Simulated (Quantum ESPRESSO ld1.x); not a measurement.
U6+, 86 electrons, occupied as [Rn]. Method: scalar-relativistic Kohn-Sham, LDA (Slater exchange, Perdew-Zunger correlation), spin-polarised, spherical densities, point nucleus; computed with ld1.x of Quantum ESPRESSO 7.5.

Normalised radial functions P(r) = r R(r), r in bohr:

| r | 6p |
|---|---|
| 0.00201 | 0.0075 |
| 0.00268 | 0.0118 |
| 0.003604 | 0.0186 |
| 0.004806 | 0.0288 |
| 0.006411 | 0.0440 |
| 0.00855 | 0.0655 |
| 0.0115 | 0.0953 |
| 0.01533 | 0.1304 |
| 0.02045 | 0.1656 |
| 0.02727 | 0.1869 |
| 0.03667 | 0.1704 |
| 0.04891 | 0.0920 |
| 0.06523 | -0.0510 |
| 0.08701 | -0.2052 |
| 0.117 | -0.2513 |
| 0.156 | -0.0813 |
| 0.2081 | 0.2237 |
| 0.2775 | 0.3588 |
| 0.3731 | 0.0686 |
| 0.4977 | -0.4042 |
| 0.6638 | -0.4946 |
| 0.8853 | 0.0300 |
| 1.19 | 0.7291 |
| 1.588 | 0.9496 |
| 2.117 | 0.6537 |
| 2.824 | 0.2534 |
| 3.797 | 0.0478 |
| 5.064 | 0.0040 |

6p: eigenvalue -86.277 eV, 4 radial nodes at r = 0.0595, 0.169, 0.389, 0.875 bohr, <r> = 1.63 bohr, 90 % of the charge inside 2.29 bohr.

The run behind this took 0.92 s of wall time on one thread (processor not recorded).
